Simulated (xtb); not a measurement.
P2, charge +1, doublet, geometry from GFN2-xTB (a state made from the parent by changing its charge; the spin is typed, not shown lowest), atoms displaced at random by about 0.06 Å a coordinate; GFN2-xTB (xtb 6.7.1).

A correct input:

Here is a job for xtb.
```
$ xtb mol.xyz --gfn 2 --chrg 1 --uhf 1 --opt --json

# file mol.xyz
2

P     -0.01030329     0.01743382    -1.01321583
P      0.07133612    -0.05229146     1.00521736
```

It converges to -4.50724 Eh.

Edit:
```diff
-$ xtb mol.xyz --gfn 2 --chrg 1 --uhf 1 --opt --json
+$ xtb mol.xyz --gfn 3 --chrg 1 --uhf 1 --opt --json
```

Predict the outcome of the edited job.

--gfn 3 names no method. The program accepts it and gives the same energy as the correct input, -4.50724 Eh, so here the slip does no harm.

Edit:
```diff
-$ xtb mol.xyz --gfn 2 --chrg 1 --uhf 1 --opt --json
+$ xtb mol.xyz --gfn 2 --chrg 1 --uhf 1 --opt --alpb c2cl2 --json
```

Predict the outcome of the edited job.

The solvent name is misspelt. The program stops before any SCF cycle: `-1- solv_model_loadInternalParam: solvent: 'c2cl2' is not parametrized`.

Edit:
```diff
-$ xtb mol.xyz --gfn 2 --chrg 1 --uhf 1 --opt --json
+$ xtb mol.xyz --gfn 2 --chrg 1 --uhf 1 --opt --solvent --json
```

Predict the outcome of the edited job.

An option is misspelt. The program ignores the option; the run is otherwise unchanged.
